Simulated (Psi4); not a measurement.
H6Al2, singlet, at a GFN2-xTB geometry (such geometries of metal compounds can be far from the true shape), atoms displaced at random by about 0.05 Å a coordinate. Base run: B3LYP/3-21G (Psi4).

Psi4 was given this input:
```
memory 2 GB

molecule {
0 1
  Al    1.27061591   -0.06760039    0.09310272
  Al   -1.21349343    0.09994853   -0.14424572
  H     0.08100412    1.16907439   -0.57344871
  H     1.12193811    0.08033901    1.54977685
  H     2.70163572   -0.02582528   -0.69323653
  H     0.07022017   -1.18250764   -0.52437900
  H    -1.27487908   -0.01146287    1.53232759
  H    -2.52788281   -0.05281608   -0.91647424
}

set basis 3-21g

optimize('b3lyp')
print_variables()
```

Each row names what was changed in the base input (with any setting that the change needs).

| change | ΔE vs base (µEh) | optimiser steps | core-seconds (rough) | outcome |
|---|---|---|---|---|
| base | 0.0 | 13 | 40 | converged |
| hess_update = bofill | 0.1 | 15 | 50 | converged |
| opt_coordinates = cartesian | 0.6 | 20 | 60 | converged |
| g_convergence = gau_loose | 2.8 | 11 | 40 | converged |
| hess_update = none | 4.4 | 41 | 100 | converged |
| step_type = nr | 0.0 | 12 | 40 | converged |
| step_type = sd | - | - | - | not converged |
